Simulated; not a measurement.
Abridged output of a molecular run:

```
Functional definition: HF
1662 factors; integrals over basis functions are off by at most 1.2e-3 eV
mean field evaluation 1: about -28440.9770 eV, gradient 3.1e1 eV
mean field evaluation 2: about -28441.2824 eV, gradient 3.2e1 eV
mean field evaluation 4: about -28444.2511 eV, gradient 4.5e0 eV
mean field evaluation 8: about -28444.3298 eV, gradient 3.1e-1 eV
mean field evaluation 16: about -28444.3305 eV, gradient 1.2e-6 eV
mean field -28444.33047141 eV, -1045.3098645646 hartree, gradient 1.2e-6 eV, S^2 0.000000; 0 other end points of the search recorded, 0 dependent functions left out
17 core orbitals not correlated: weight in the atoms' cores, before any rotation towards them, 1.000 or more for the frozen orbitals, at most 0.000 for the correlated occupied ones
reference -28444.33047141 eV, -1045.3098645646 hartree; 15, 15 occupied and 254, 254 virtual orbitals, 1662 factors
second order -21.69049074 eV of doubles, -0.00000000 eV of singles
cycle   1  -22.65721745 eV  change   -9.7e-1 eV  update   1.0e-1
cycle   2  -23.28152005 eV  change   -6.2e-1 eV  update   3.2e-2
cycle   3  -23.37681687 eV  change   -9.5e-2 eV  update   1.4e-2
cycle   4  -23.36660137 eV  change    1.0e-2 eV  update   3.9e-3
cycle   5  -23.36609412 eV  change    5.1e-4 eV  update   1.7e-3
cycle   6  -23.36591694 eV  change    1.8e-4 eV  update   5.3e-4
cycle   7  -23.36562496 eV  change    2.9e-4 eV  update   1.9e-4
cycle   8  -23.36566315 eV  change   -3.8e-5 eV  update   6.5e-5
cycle   9  -23.36568422 eV  change   -2.1e-5 eV  update   2.4e-5
perturbative correction -0.93373521 eV, -0.0343141362 hartree
Total energy: -28468.62989085 eV, -1046.2028517582 hartree
```

Its atoms:

Z-matrix (Å, degrees):
```
C
Si 1 1.935
O 1 1.472 2 100.6
H 1 1.090 2 117.0 3 116.6
H 1 1.092 2 112.2 3 -115.5
Al 2 2.452 1 78.4 3 11.4
H 2 1.490 1 108.1 3 132.7
H 2 1.490 1 109.0 3 -110.9
H 3 0.963 1 113.1 2 -156.3
S 6 2.220 2 116.7 1 90.4
H 6 1.584 2 127.7 1 -105.9
H 10 1.343 6 95.2 2 -4.2
```

Q: Which basis set was used?
A. cc-pV(D+d)Z
B. cc-pV(Q+d)Z
C. def2-TZVPP
D. def2-QZVPP

A: C. It gives 286 functions.

Q: Write the keys of the input that set method, charge and spin (a neutral closed shell needs none for the last two).

A: 
```yaml
correlation: {method: ccsd_t}
```

Wall-clock time of a run on this molecule (12 atoms): CCSD(T)/def2-TZVPP single point, 4 min. It ran on 4 threads of Arm Neoverse V1. The host was shared with other jobs. The program was a development build.
